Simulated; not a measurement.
Reactions of C$_{4}$H$_{9}$ClOSi, SMILES `CC(C)(C)O[Si]Cl`.

Program: an electronic-structure code. Geometries: PBE0-D4/def2-TZVP. ΔE: electronic, gas phase. CBS: MP2 limit from def2 TZ/QZ plus the TZ coupled-cluster correction, frozen cores. This one scheme is used for every species. For Br, Ge outer-core shells are correlated without core-valence functions, which leaves a few kJ/mol of doubt a bond. Scalar relativity is left out up to krypton. Each species was taken in one conformer, which may not be the lowest.

Problem. Order these by ΔE at CCSD(T)/CBS, lowest first. (Estimate.)
A. `CC(C)(C)O[Si]Cl` + `COC(C)(C)C` → `CC(C)(C)O[Si]OC(C)(C)C` + `CCl`
B. `CC(C)(C)O[Si]Cl` + `CN(C)[Si]O` → `CN(C)[Si]Cl` + `CC(C)(C)O[Si]O`
C. `CC(C)(C)O[Si]Cl` + HCl → `Cl[Si]Cl` + `CC(C)(C)O`
D. `CC(C)(C)O[Si]Cl` + `[Cl][Ge][Br]` → `Cl[Si]Br` + `CC(C)(C)[O][Ge][Cl]`
E. `CC(C)(C)O[Si]Cl` + `[CH3][GeH]([NH2])[F]` → `[CH3][GeH]([F])[NH]C(C)(C)C` + `O[Si]Cl`
F. `CC(C)(C)O[Si]Cl` + CH₃NH₂ → `N[Si]Cl` + `COC(C)(C)C`

Solution. A (-24.0 kJ/mol), B (-14.8 kJ/mol), E (-5.4 kJ/mol), C (+19.9 kJ/mol), F (+41.0 kJ/mol), D (+52.7 kJ/mol).

Largest T1 diagnostic: 0.014, for `O[Si]Cl`.

Wall-clock times of runs on species here: PBE0-D4/def2-TZVP vibrational analysis (13 runs), 1.5 s to 3.1 min each. They ran on 2 to 4 threads of various AMD EPYC, Arm Neoverse and Intel Xeon processors (where recorded), plus one NVIDIA H100 GPU for 2 of the runs. Some shared hosts and GPUs; development build.
